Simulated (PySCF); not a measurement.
Ground-state electric properties of a mixed set of molecules.

All values: PBE0/def2-SVPD (PySCF) at GFN2-xTB geometries, gas phase, one conformer each. Core orbitals are frozen in the response; Δα² is half the sum of the squared differences of the principal polarisabilities.

(1) Rank by polarisability anisotropy Δα, lowest first.
A. `C#C[C@@H](F)C#CC`
B. `[CH:1]#[C:2][CH2:3][C:4]1=[CH:5][C@@H:6]1[F:7]` with C2–C3–C4–C5 -7°
C. `[CH3:1][O:2][C@H:3]([CH3:4])[CH:5]1[CH2:6][CH2:7]1` with C1–O2–C3–C4 -171°, O2–C3–C5–C6 -166°
D. `[CH3:1][CH2:2][O:3][C@H:4]1[O:5][CH2:6][C:7]1=[O:8]` with C1–C2–O3–C4 179°, C2–O3–C4–O5 74°
E. `C#C[C@@H]1CC=C1F`
F. `[CH2:1]=[C:2]=[C:3]=[CH:4][C:5](=[CH2:6])[F:7]` with C3–C4–C5–C6 180°

(2) Rank by HOMO energy, highest first.
A. `F[C@H](C#C)C#CC`
B. `C=C=C=CC(=C)F`
C. `CO[C@H](C)C1CC1`
D. `C#CC(C#C)CF`
E. `C#C[C@@H]1CC=C1F`

(3) Rank by dipole moment, highest first.
A. `[CH:1]#[C:2][CH:3]([C:4]#[CH:5])[CH2:6][F:7]` with C2–C3–C6–F7 70°
B. `C(C)#C[C@@H](C#C)F`
C. `[CH3:1][O:2][C@H:3]([CH3:4])[CH:5]1[CH2:6][CH2:7]1` with C1–O2–C3–C4 -171°, O2–C3–C5–C6 -166°
D. `[CH3:1][CH2:2][O:3][C@H:4]1[O:5][CH2:6][C:7]1=[O:8]` with C1–C2–O3–C4 179°, C2–O3–C4–O5 74°
E. `C#C[C@@H]1CC=C1F`

Answers

(1) C (2.28 Å³), D (3.24 Å³), E (4.18 Å³), B (5.03 Å³), A (6.24 Å³), F (20.14 Å³).

(2) B (-6.68 eV), C (-7.29 eV), E (-7.47 eV), A (-7.79 eV), D (-8.07 eV).

(3) B (2.47 D), D (2.19 D), E (1.72 D), A (1.49 D), C (1.29 D).

All values together:

```json
{"SMILES": "C#C[C@@H](F)C#CC", "formula": "C6H5F", "μ (D)": "2.47", "HOMO (eV)": "-7.79", "LUMO (eV)": "-0.42", "α (Å³)": "10.40", "Δα (Å³)": "6.24", "electrons": "50", "α per electron (Å³)": "0.208"}
{"SMILES": "C=C=C=CC(=C)F", "formula": "C6H5F", "μ (D)": "1.30", "HOMO (eV)": "-6.68", "LUMO (eV)": "-2.23", "α (Å³)": "14.20", "Δα (Å³)": "20.14", "electrons": "50", "α per electron (Å³)": "0.284"}
{"SMILES": "C#C[C@@H]1CC=C1F", "formula": "C6H5F", "μ (D)": "1.72", "HOMO (eV)": "-7.47", "LUMO (eV)": "0.23", "α (Å³)": "9.72", "Δα (Å³)": "4.18", "electrons": "50", "α per electron (Å³)": "0.194"}
{"SMILES": "C#CC(C#C)CF", "formula": "C6H5F", "μ (D)": "1.49", "HOMO (eV)": "-8.07", "LUMO (eV)": "0.35", "α (Å³)": "9.93", "Δα (Å³)": "4.25", "electrons": "50", "α per electron (Å³)": "0.199"}
{"SMILES": "C#CCC1=C[C@@H]1F", "formula": "C6H5F", "μ (D)": "2.07", "HOMO (eV)": "-7.98", "LUMO (eV)": "-0.22", "α (Å³)": "9.77", "Δα (Å³)": "5.03", "electrons": "50", "α per electron (Å³)": "0.195"}
{"SMILES": "CCO[C@H]1OCC1=O", "formula": "C5H8O3", "μ (D)": "2.19", "HOMO (eV)": "-7.75", "LUMO (eV)": "-1.36", "α (Å³)": "10.41", "Δα (Å³)": "3.24", "electrons": "62", "α per electron (Å³)": "0.168"}
{"SMILES": "CO[C@H](C)C1CC1", "formula": "C6H12O", "μ (D)": "1.29", "HOMO (eV)": "-7.29", "LUMO (eV)": "0.90", "α (Å³)": "11.16", "Δα (Å³)": "2.28", "electrons": "56", "α per electron (Å³)": "0.199"}
```

Conformers: `[CH2:1]=[C:2]=[C:3]=[CH:4][C:5](=[CH2:6])[F:7]` with C3–C4–C5–C6 180°; `[CH:1]#[C:2][CH:3]([C:4]#[CH:5])[CH2:6][F:7]` with C2–C3–C6–F7 70°; `[CH:1]#[C:2][CH2:3][C:4]1=[CH:5][C@@H:6]1[F:7]` with C2–C3–C4–C5 -7°; `[CH3:1][CH2:2][O:3][C@H:4]1[O:5][CH2:6][C:7]1=[O:8]` with C1–C2–O3–C4 179°, C2–O3–C4–O5 74°; `[CH3:1][O:2][C@H:3]([CH3:4])[CH:5]1[CH2:6][CH2:7]1` with C1–O2–C3–C4 -171°, O2–C3–C5–C6 -166°.

Question: How closely does the mean polarisability follow the number of electrons in this set?

Answer: The correlation coefficient is -0.06; α per electron runs from 0.168 to 0.284 Å³.

Timing: 7 timed runs behind this (TDDFT PBE0/def2-SVPD; inputs of 12 to 19 atoms) needed 42 to 96 s of wall time each (median 55 s), on one thread of various Arm Neoverse and Intel Xeon processors. The hosts were shared with other jobs.
